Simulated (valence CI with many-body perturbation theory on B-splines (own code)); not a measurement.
# Pa⁵⁰⁺: E2, M1 decay

Computed by valence CI with perturbative core correlation (CI+MBPT): five valence electrons over a frozen Dirac-Fock core [Kr], a basis of 7 s, 7 p, 8 d, 6 f, 4 g, 1 h functions for each j, with the one-electron correlation potential Σ1, the two-electron term Σ2, the three-electron term Σ3, Breit, model QED; selected CI, second order for the rest, scaled by the run's own slope (own B-spline code, finite nucleus).

No measured spectrum was set against this ion. As an estimate, large intervals hold to a few tenths of a per cent, small ones and those within an open d or f shell to about a per cent. Excitations out of the core, of the other parity, are not computed and may begin above about 181 eV (a cautious bound); beyond it only levels of the ground parity were kept, without lifetimes.

Lines 51 to 100 of 120 in falling wavelength, among levels below 1455800 cm⁻¹, chosen from the decays that carry over 1 % of a level's rate. Wavelengths and rates use the calculated energies. Electric multipoles are in the length gauge, E1 and E2 with the static RPA response of the core. Weak lines are less certain than strong ones. Lines between different terms over intervals too small for the method are left out, as are lines whose strength nearly cancels. The highest levels of a list are the least certain.

Levels are named by their leading jj configuration (3d3/2^4 stands for four electrons in 3d with j = 3/2), which in mixed levels can hold well under half, so a name can repeat and another be missing. Letters in brackets count levels of one name in rising energy.

```
λ vac (Å)                        Upper                        Lower  Type   A (s⁻¹)  Branch %
    232.5  (4d3/2^2 4d5/2^3) J=3/2 [b]      (4d3/2^3 4d5/2^2) J=1/2    M1  1.06e+05      13.0
    232.4    (4d3/2 4d5/2^4) J=7/2 [a]  (4d3/2^2 4d5/2^3) J=5/2 [b]    M1  5.23e+05      16.0
    232.2    (4d3/2 4d5/2^4) J=5/2 [a]  (4d3/2^2 4d5/2^3) J=7/2 [a]    M1  7.69e+05      16.2
    231.7        (4d3/2 4d5/2^4) J=9/2  (4d3/2^2 4d5/2^3) J=7/2 [b]    M1  3.12e+05      13.4
    231.0     (4d3/2^2 4d5/2^3) J=13/2     (4d3/2^3 4d5/2^2) J=11/2    M1  2.47e+05      99.7
    230.7  (4d3/2^2 4d5/2^3) J=1/2 [a]  (4d3/2^3 4d5/2^2) J=3/2 [a]    M1  1.57e+06      67.2
    230.2  (4d3/2^3 4d5/2^2) J=3/2 [a]        (4d3/2^4 4d5/2) J=5/2    M1  1.61e+06     100.0
    227.2        (4d3/2 4d5/2^4) J=9/2  (4d3/2^2 4d5/2^3) J=9/2 [b]    M1  9.84e+05      42.2
    227.0    (4d3/2 4d5/2^4) J=3/2 [a]  (4d3/2^2 4d5/2^3) J=5/2 [b]    M1  4.54e+05      11.2
    226.9  (4d3/2^2 4d5/2^3) J=7/2 [b]  (4d3/2^3 4d5/2^2) J=5/2 [b]    M1  3.32e+04       5.4
    226.2  (4d3/2^2 4d5/2^3) J=3/2 [a]  (4d3/2^3 4d5/2^2) J=3/2 [a]    M1  1.48e+06      48.4
    225.6    (4d3/2 4d5/2^4) J=5/2 [b]  (4d3/2^2 4d5/2^3) J=3/2 [b]    M1  5.39e+05      21.2
    225.4    (4d3/2 4d5/2^4) J=5/2 [b]  (4d3/2^2 4d5/2^3) J=5/2 [c]    M1  1.11e+05       4.4
    225.3    (4d3/2 4d5/2^4) J=3/2 [a]  (4d3/2^2 4d5/2^3) J=3/2 [a]    M1  1.64e+06      40.4
    224.5  (4d3/2^2 4d5/2^3) J=5/2 [b]  (4d3/2^3 4d5/2^2) J=3/2 [a]    M1  2.47e+05      14.2
    223.8  (4d3/2^2 4d5/2^3) J=5/2 [c]  (4d3/2^3 4d5/2^2) J=5/2 [b]    M1  5.91e+04       2.8
    223.6  (4d3/2^2 4d5/2^3) J=3/2 [b]  (4d3/2^3 4d5/2^2) J=5/2 [b]    M1  4.65e+05      57.1
    223.3  (4d3/2^2 4d5/2^3) J=9/2 [b]      (4d3/2^3 4d5/2^2) J=9/2    M1  1.11e+06      56.8
    221.9       (4d3/2 4d5/2^4) J=11/2     (4d3/2^2 4d5/2^3) J=13/2    M1  3.53e+05      14.0
    221.0    (4d3/2 4d5/2^4) J=3/2 [a]  (4d3/2^2 4d5/2^3) J=1/2 [a]    M1  1.14e+06      28.2
    221.0  (4d3/2^2 4d5/2^3) J=5/2 [b]  (4d3/2^3 4d5/2^2) J=7/2 [a]    M1  5.85e+05      33.7
    219.2  (4d3/2^2 4d5/2^3) J=7/2 [b]      (4d3/2^3 4d5/2^2) J=9/2    M1  3.38e+05      54.9
    219.1  (4d3/2^2 4d5/2^3) J=1/2 [b]      (4d3/2^3 4d5/2^2) J=1/2    M1  7.27e+05      48.7
    218.4      (4d3/2^3 4d5/2^2) J=9/2        (4d3/2^4 4d5/2) J=5/2    E2  6.66e+02      69.0
    218.0    (4d3/2 4d5/2^4) J=7/2 [a]  (4d3/2^2 4d5/2^3) J=9/2 [a]    M1  1.06e+06      32.4
    217.3  (4d3/2^2 4d5/2^3) J=7/2 [a]  (4d3/2^3 4d5/2^2) J=5/2 [a]    M1  4.63e+05      24.8
    217.2  (4d3/2^2 4d5/2^3) J=7/2 [c]  (4d3/2^3 4d5/2^2) J=7/2 [b]    M1  4.20e+05      40.5
    213.6  (4d3/2^2 4d5/2^3) J=9/2 [b]     (4d3/2^3 4d5/2^2) J=11/2    M1  3.64e+05      18.6
    213.2    (4d3/2 4d5/2^4) J=5/2 [a]  (4d3/2^2 4d5/2^3) J=5/2 [a]    M1  3.56e+06      75.2
    213.0       (4d3/2 4d5/2^4) J=11/2  (4d3/2^2 4d5/2^3) J=9/2 [a]    M1  4.52e+05      17.9
    212.4    (4d3/2 4d5/2^4) J=7/2 [a]  (4d3/2^2 4d5/2^3) J=7/2 [a]    M1  9.01e+05      27.5
    211.3  (4d3/2^3 4d5/2^2) J=5/2 [b]        (4d3/2^4 4d5/2) J=5/2    M1  1.85e+04      69.0
    211.3  (4d3/2^3 4d5/2^2) J=5/2 [b]        (4d3/2^4 4d5/2) J=5/2    E2  2.93e+03      10.9
    210.2       (4d3/2 4d5/2^4) J=11/2     (4d3/2^2 4d5/2^3) J=11/2    M1  1.44e+06      57.1
    209.7  (4d3/2^2 4d5/2^3) J=3/2 [c]  (4d3/2^3 4d5/2^2) J=3/2 [b]    M1  2.75e+05      46.8
    209.5  (4d3/2^2 4d5/2^3) J=7/2 [c]  (4d3/2^3 4d5/2^2) J=5/2 [b]    M1  1.86e+05      17.9
    209.1  (4d3/2^2 4d5/2^3) J=9/2 [b]  (4d3/2^3 4d5/2^2) J=7/2 [a]    M1  2.93e+05      15.0
    206.7    (4d3/2 4d5/2^4) J=5/2 [b]  (4d3/2^2 4d5/2^3) J=5/2 [b]    M1  7.36e+05      29.0
    205.9  (4d3/2^2 4d5/2^3) J=5/2 [c]  (4d3/2^3 4d5/2^2) J=3/2 [a]    M1  3.16e+05      14.9
    205.7  (4d3/2^2 4d5/2^3) J=3/2 [b]  (4d3/2^3 4d5/2^2) J=3/2 [a]    M1  1.96e+05      24.1
    205.4  (4d3/2^2 4d5/2^3) J=7/2 [b]  (4d3/2^3 4d5/2^2) J=7/2 [a]    M1  2.41e+04       3.9
    205.3    (4d3/2 4d5/2^4) J=5/2 [b]  (4d3/2^2 4d5/2^3) J=3/2 [a]    M1  2.55e+05      10.0
    204.0  (4d3/2^3 4d5/2^2) J=7/2 [b]        (4d3/2^4 4d5/2) J=5/2    M1  3.38e+04      98.4
    203.9      (4d3/2^3 4d5/2^2) J=1/2        (4d3/2^4 4d5/2) J=5/2    E2  2.14e+03      40.2
    203.0  (4d3/2^2 4d5/2^3) J=7/2 [c]      (4d3/2^3 4d5/2^2) J=9/2    M1  4.10e+05      39.5
    202.9  (4d3/2^2 4d5/2^3) J=5/2 [c]  (4d3/2^3 4d5/2^2) J=7/2 [a]    M1  6.56e+05      31.0
    202.3        (4d3/2 4d5/2^4) J=9/2  (4d3/2^2 4d5/2^3) J=9/2 [a]    M1  3.12e+04       1.3
    201.7  (4d3/2^2 4d5/2^3) J=9/2 [c]  (4d3/2^3 4d5/2^2) J=7/2 [b]    M1  4.42e+05      78.3
    201.2  (4d3/2^2 4d5/2^3) J=5/2 [d]  (4d3/2^3 4d5/2^2) J=3/2 [b]    M1  4.33e+05      46.0
    201.0  (4d3/2^2 4d5/2^3) J=3/2 [a]  (4d3/2^3 4d5/2^2) J=5/2 [a]    M1  8.12e+05      26.5
```

The run behind this needed 6.3 min of wall time on one thread of Intel Xeon at 2.3 GHz. The host was shared with other jobs, which can slow a run.
